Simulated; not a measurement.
Relaxation of CH8OSi2 (intended: SMILES CO[SiH2][SiH3]; torsions set: C1-O2-Si3-Si4 = 0 deg, H5-C1-O2-Si3 = 60 deg, O2-Si3-Si4-H10 = -120 deg). Method: PBE/def2-TZVP, restricted.

Input:
```yaml
crystal:
  periodic: [false, false, false]
  atoms:
    - { symbol: C, position_ang: [1.2645, -0.3724, 1.0174] }
    - { symbol: O, position_ang: [1.7118, 0.0508, -0.2463] }
    - { symbol: Si, position_ang: [0.3349, 0.4118, -1.2328] }
    - { symbol: Si, position_ang: [-1.5426, 0.0503, -0.0756] }
    - { symbol: H, position_ang: [0.6289, -1.2831, 0.9395] }
    - { symbol: H, position_ang: [0.6349, 0.4304, 1.4527] }
    - { symbol: H, position_ang: [2.1138, -0.5399, 1.7177] }
    - { symbol: H, position_ang: [0.342, -0.4712, -2.4083] }
    - { symbol: H, position_ang: [0.3711, 1.8089, -1.6946] }
    - { symbol: H, position_ang: [-2.3491, -0.9711, -0.7598] }
    - { symbol: H, position_ang: [-1.2014, -0.4167, 1.2762] }
    - { symbol: H, position_ang: [-2.3087, 1.3021, 0.014] }
basis:
  gaussian: { orbitals: def2-TZVP }
hamiltonian:
  xc: pbe
magnetization:
  spin_polarized: false
relax:
  f_tol: 0.004
  max_steps: 150
  escape_saddle: false
```

Output:

```
[...]
the calculation of the forces begins
reference -18959.69525581 eV, -696.7559493082 hartree; 25, 25 occupied and 159, 159 virtual orbitals, 1187 factors
relax step  22: F+E_penalty+E_count = -18959.69520591 eV  Δ(F+E_penalty+E_count) = -2.555e-4 eV  max|allowed force component| = 4.175e-2 eV/Å  Δτ_max = 0.0208 Å  (30 SCF iters, accepted)
these checks for a lower state are left out or cut short: starts, cluster_reference, orbital_swaps, neighbouring_geometries, increment
integrals: 0.10 GiB planned
1187 factors; their error is unknown
mean field: 0.70 GiB planned
mean field -18959.69542267 eV, -696.7559554398 hartree, gradient 2.2e-5 eV, S^2 0.000000; 0 other end points of the search recorded, 0 dependent functions left out
the calculation of the forces begins
reference -18959.69547256 eV, -696.7559572734 hartree; 25, 25 occupied and 159, 159 virtual orbitals, 1187 factors
relax step  23: F+E_penalty+E_count = -18959.69542267 eV  Δ(F+E_penalty+E_count) = -2.168e-4 eV  max|allowed force component| = 2.767e-2 eV/Å  Δτ_max = 0.0226 Å  (30 SCF iters, accepted)
these checks for a lower state are left out or cut short: starts, cluster_reference, orbital_swaps, neighbouring_geometries, increment
integrals: 0.10 GiB planned
1187 factors; their error is unknown
mean field: 0.71 GiB planned
mean field -18959.69553461 eV, -696.7559595539 hartree, gradient 2.2e-5 eV, S^2 0.000000; 0 other end points of the search recorded, 0 dependent functions left out
the calculation of the forces begins
reference -18959.69558448 eV, -696.7559613865 hartree; 25, 25 occupied and 159, 159 virtual orbitals, 1187 factors
relax step  24: F+E_penalty+E_count = -18959.69553461 eV  Δ(F+E_penalty+E_count) = -1.119e-4 eV  max|allowed force component| = 9.564e-3 eV/Å  Δτ_max = 0.0174 Å  (31 SCF iters, accepted)
these checks for a lower state are left out or cut short: starts, cluster_reference, orbital_swaps, neighbouring_geometries, increment
integrals: 0.10 GiB planned
1187 factors; their error is unknown
mean field: 0.70 GiB planned
mean field -18959.69556690 eV, -696.7559607402 hartree, gradient 2.2e-5 eV, S^2 0.000000; 0 other end points of the search recorded, 0 dependent functions left out
the calculation of the forces begins
reference -18959.69561675 eV, -696.7559625721 hartree; 25, 25 occupied and 159, 159 virtual orbitals, 1187 factors
relax step  25: F+E_penalty+E_count = -18959.69556690 eV  Δ(F+E_penalty+E_count) = -3.228e-5 eV  max|allowed force component| = 5.058e-3 eV/Å  Δτ_max = 0.0075 Å  (31 SCF iters, accepted)
these checks for a lower state are left out or cut short: starts, cluster_reference, orbital_swaps, neighbouring_geometries, increment
integrals: 0.10 GiB planned
1187 factors; their error is unknown
mean field: 0.70 GiB planned
mean field evaluation 192: about -18959.6955 eV, gradient 3.1e-1 eV
mean field -18959.69558903 eV, -696.7559615538 hartree, gradient 2.2e-5 eV, S^2 0.000000; 0 other end points of the search recorded, 0 dependent functions left out
the calculation of the forces begins
reference -18959.69563886 eV, -696.7559633849 hartree; 25, 25 occupied and 159, 159 virtual orbitals, 1187 factors
relax step  26: F+E_penalty+E_count = -18959.69558903 eV  Δ(F+E_penalty+E_count) = -2.214e-5 eV  max|allowed force component| = 5.282e-3 eV/Å  Δτ_max = 0.0066 Å  (32 SCF iters, accepted)
these checks for a lower state are left out or cut short: starts, cluster_reference, orbital_swaps, neighbouring_geometries, increment
integrals: 0.10 GiB planned
1187 factors; their error is unknown
mean field: 0.70 GiB planned
mean field -18959.69561054 eV, -696.7559623439 hartree, gradient 2.2e-5 eV, S^2 0.000000; 0 other end points of the search recorded, 0 dependent functions left out
the calculation of the forces begins
reference -18959.69566033 eV, -696.7559641739 hartree; 25, 25 occupied and 159, 159 virtual orbitals, 1187 factors
relax step  27: F+E_penalty+E_count = -18959.69561054 eV  Δ(F+E_penalty+E_count) = -2.150e-5 eV  max|allowed force component| = 3.959e-3 eV/Å  Δτ_max = 0.0090 Å  (32 SCF iters, accepted)
these checks for a lower state are left out or cut short: starts, cluster_reference, orbital_swaps, neighbouring_geometries, increment
integrals: 0.10 GiB planned
1187 factors; their error is unknown
mean field: 0.70 GiB planned
mean field -18959.69560717 eV, -696.7559622202 hartree, gradient 2.2e-5 eV, S^2 0.000000; 0 other end points of the search recorded, 0 dependent functions left out
the calculation of the forces begins
reference -18959.69565695 eV, -696.7559640496 hartree; 25, 25 occupied and 159, 159 virtual orbitals, 1187 factors
relax step  28: F+E_penalty+E_count = -18959.69560717 eV  Δ(F+E_penalty+E_count) = +3.366e-6 eV  max|allowed force component| = 9.163e-3 eV/Å  Δτ_max = 0.0074 Å  (32 SCF iters, rejected (line search))
these checks for a lower state are left out or cut short: starts, cluster_reference, orbital_swaps, neighbouring_geometries, increment
integrals: 0.10 GiB planned
1187 factors; their error is unknown
mean field: 0.71 GiB planned
mean field -18959.69561644 eV, -696.7559625610 hartree, gradient 1.3e-5 eV, S^2 0.000000; 0 other end points of the search recorded, 0 dependent functions left out
the calculation of the forces begins
reference -18959.69566623 eV, -696.7559643907 hartree; 25, 25 occupied and 159, 159 virtual orbitals, 1187 factors
relax step  29: F+E_penalty+E_count = -18959.69561644 eV  Δ(F+E_penalty+E_count) = -5.908e-6 eV  max|allowed force component| = 2.638e-3 eV/Å  Δτ_max = 0.0036 Å  (24 SCF iters, accepted)
these checks for a lower state are left out or cut short: starts, cluster_reference, orbital_swaps, neighbouring_geometries, increment
integrals: 0.10 GiB planned
1187 factors; their error is unknown
mean field: 0.71 GiB planned
mean field -18959.69561137 eV, -696.7559623746 hartree, gradient 2.2e-5 eV, S^2 0.000000; 0 other end points of the search recorded, 0 dependent functions left out
the calculation of the forces begins
reference -18959.69566116 eV, -696.7559642042 hartree; 25, 25 occupied and 159, 159 virtual orbitals, 1187 factors
relax step  30: F+E_penalty+E_count = -18959.69561137 eV  Δ(F+E_penalty+E_count) = +5.074e-6 eV  max|allowed force component| = 5.203e-3 eV/Å  Δτ_max = 0.0057 Å  (31 SCF iters, rejected (line search))
these checks for a lower state are left out or cut short: starts, cluster_reference, orbital_swaps, neighbouring_geometries, increment
integrals: 0.10 GiB planned
1187 factors; their error is unknown
mean field: 0.71 GiB planned
mean field evaluation 224: about -18959.7207 eV, gradient 3.2e-1 eV
mean field -18959.69561962 eV, -696.7559626777 hartree, gradient 2.2e-5 eV, S^2 0.000000; 0 other end points of the search recorded, 0 dependent functions left out
the calculation of the forces begins
reference -18959.69566941 eV, -696.7559645073 hartree; 25, 25 occupied and 159, 159 virtual orbitals, 1187 factors
relax step  31: F+E_penalty+E_count = -18959.69561962 eV  Δ(F+E_penalty+E_count) = -3.174e-6 eV  max|allowed force component| = 8.685e-4 eV/Å  Δτ_max = 0.0027 Å  (21 SCF iters, accepted)
integrals: 0.10 GiB planned
1187 factors; their error is unknown
mean field: 0.71 GiB planned
mean field -18959.69561962 eV, -696.7559626777 hartree, gradient 2.2e-5 eV, S^2 0.000000; 1 other end points of the search recorded, 0 dependent functions left out
the calculation of the forces begins
reference -18959.69566941 eV, -696.7559645073 hartree; 25, 25 occupied and 159, 159 virtual orbitals, 1187 factors
Total energy: -18959.69566941 eV, -696.7559645073 hartree
Atom 0 at     1.674020    -0.296362     1.103764 Å, force    -0.000670    -0.000284    -0.000421 eV/Å
Atom 1 at     1.395440     0.569729     0.006599 Å, force     0.000704    -0.000291     0.000768 eV/Å
Atom 2 at     0.212717     0.224553    -1.115747 Å, force    -0.000187    -0.000287    -0.000246 eV/Å
Atom 3 at    -1.971146     0.229001    -0.215847 Å, force     0.000090    -0.000132    -0.000248 eV/Å
Atom 4 at     1.931371    -1.314404     0.762334 Å, force    -0.000051     0.000869     0.000262 eV/Å
Atom 5 at     0.817758    -0.364190     1.797336 Å, force     0.000680    -0.000053    -0.000374 eV/Å
Atom 6 at     2.532931     0.117725     1.649583 Å, force    -0.000442    -0.000230    -0.000240 eV/Å
Atom 7 at     0.461841    -1.121044    -1.741656 Å, force     0.000027     0.000297     0.000182 eV/Å
Atom 8 at     0.343966     1.283571    -2.161055 Å, force    -0.000019    -0.000068    -0.000000 eV/Å
Atom 9 at    -2.948766    -0.074625    -1.310578 Å, force     0.000209     0.000059     0.000469 eV/Å
Atom 10 at    -2.131628    -0.813462     0.848731 Å, force    -0.000146     0.000311    -0.000096 eV/Å
Atom 11 at    -2.318404     1.559407     0.376636 Å, force    -0.000195    -0.000192    -0.000055 eV/Å
Dipole moment:     0.036010    -0.165881     0.140415 e Å
```

Vibrations at the relaxed geometry, end of the output:

```
Atom 4 at     1.931371    -1.314404     0.762334 Å, force    -0.000079     0.000891     0.000216 eV/Å
Atom 5 at     0.817758    -0.364190     1.797336 Å, force     0.000568    -0.000079    -0.000536 eV/Å
Atom 6 at     2.532931     0.117725     1.649583 Å, force    -0.000430    -0.000200    -0.000275 eV/Å
Atom 7 at     0.461841    -1.121044    -1.741656 Å, force    -0.000014     0.000282     0.000166 eV/Å
Atom 8 at     0.343966     1.283571    -2.161055 Å, force     0.000019    -0.000040     0.000002 eV/Å
Atom 9 at    -2.948766    -0.074625    -1.310578 Å, force     0.000201     0.000019     0.000465 eV/Å
Atom 10 at    -2.131628    -0.813462     0.848731 Å, force    -0.000202     0.000303    -0.000088 eV/Å
Atom 11 at    -2.318404     1.559407     0.376636 Å, force    -0.000196    -0.000182    -0.000035 eV/Å
Dipole moment:     0.036011    -0.165880     0.140408 e Å
Vibrations: 63.37 90.35 91.70 158.40 226.84 341.82 386.82 487.26 585.17 718.17 739.32 795.62 858.13 895.89 902.17 912.82 1085.00 1136.12 1162.46 1429.52 1445.22 1446.52 2108.20 2144.64 2155.27 2162.50 2173.17 2924.73 2980.47 3035.31 cm⁻¹, zero-point energy 2.209583 eV
```

Outcome: the intended bonds are there; minimum. Another start of this set ends 1.20 kJ/mol lower at this level (same bonds; that end against this one: another conformation, C–O–Si–Si torsions 180° against 65°; Cs). Bonds are judged by distance (1.2 times the sum of covalent radii, 1.32 for bridging hydrogen, 1.5 where pieces are held stiffly; atoms across a flat four-ring of two O, N, S or halogen bridges, and doubly bridged s-block atoms, are not joined).
